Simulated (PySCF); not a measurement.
Positional isomers: n-butane trifluoromethyl+silyl. Gas-phase values, no solvent. One relaxed conformer stands for each flexible species; it need not be the lowest. Strings in code marks are SMILES. All members: neutral, multiplicity 1. Level: M06-2X/def2-TZVP // B3LYP-D3(BJ)/def2-SVP (PySCF). Delta-SCF ions had no search for a lower state.  The removal energy is E(N − 1 electrons) − E(N electrons) at the parent's geometry; ε(HOMO) is measured against the vacuum level.

```csv
species,−ε(HOMO) (eV),vertical ionisation energy (Delta-SCF) (eV)
`C[C@@H]([SiH3])[C@H](C)C(F)(F)F` (Si–C–C–C torsion 66°),9.64,10.59
`C[C@H]([C@@H](C)[SiH3])C(F)(F)F` (C–C–C–Si torsion 71°),9.65,10.60
"`CC[C@@H]([SiH3])CC(F)(F)F` (C–C–C–Si torsion -63°, Si–C–C–C torsion -64°)",9.65,10.60
`CC[C@@](C)([SiH3])C(F)(F)F` (C–C–C–Si torsion 56°),9.81,10.72
`FC(F)(F)CCCC[SiH3]`,9.86,10.80
"`C[C@@H](CC[SiH3])C(F)(F)F` (C–C–C–C torsion -64°, C–C–C–Si torsion -177°)",9.95,10.89
"`CCC[C@@H]([SiH3])C(F)(F)F` (C–C–C–C torsion 176°, C–C–C–Si torsion 59°)",10.18,11.12
"`CC[C@@H](C[SiH3])C(F)(F)F` (C–C–C–C torsion 173°, C–C–C–Si torsion -63°)",10.23,withheld
```

Task: Fit vertical ionisation energy (Delta-SCF) = a + b·x to the 7 complete rows by least squares, with x = −ε(HOMO) in eV. Give a, b and the rms residual, and predict the withheld value.

Result: Means of the 7 rows: x̄ = 9.82, ȳ = 10.76 eV. Σ(x − x̄)² = 0.2384 and Σ(x − x̄)(y − ȳ) = 0.2335, so b = 0.979 and a = ȳ − b·x̄ = 1.146 eV. The rms residual is 0.013 eV. At x = 10.23 the line gives 11.16 eV, outside the range of the fitted rows. The run for `CC[C@@H](C[SiH3])C(F)(F)F` (C–C–C–C torsion 173°, C–C–C–Si torsion -63°) gave 11.17 eV, so the line is off by 0.01 eV, within twice the rms residual.

Codes: PySCF.
